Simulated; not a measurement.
The aluminium ion Al10+, 3 electrons, occupied as [He] 2s1.

Method: scalar-relativistic Kohn-Sham, LDA (Slater exchange, Perdew-Wang correlation), spin-polarised, spherical densities, point nucleus; open shells are filled with parallel spins first; computed with a radial shooting solver on a logarithmic mesh with Libxc functionals.

Energy parts (hartree):
| part | energy |
|---|---|
| total | -176.65237 |
| kinetic | 177.20955 |
| electron-nucleus | -367.36888 |
| Hartree | 21.58179 |
| exchange-correlation | -8.07483 |

Orbitals (lengths in bohr, moments of r in powers of bohr; <r^-3> diverges for s and p1/2):
orbital  occ.  eigenvalue (hartree)  <r^-3>      <r^4>
1s up       1             -71.13401       -  0.0009391
1s down     1             -71.01261       -  0.0009321
2s up       1             -15.55218       -     0.1523
2s down     0             -15.01408       -     0.1589

The highest occupied level is 2s up at -423.20 eV. The density falls to 0.001 e/bohr^3 at r = 1.27 bohr.

The run behind this took 0.08 s of wall time on one thread (processor not recorded).
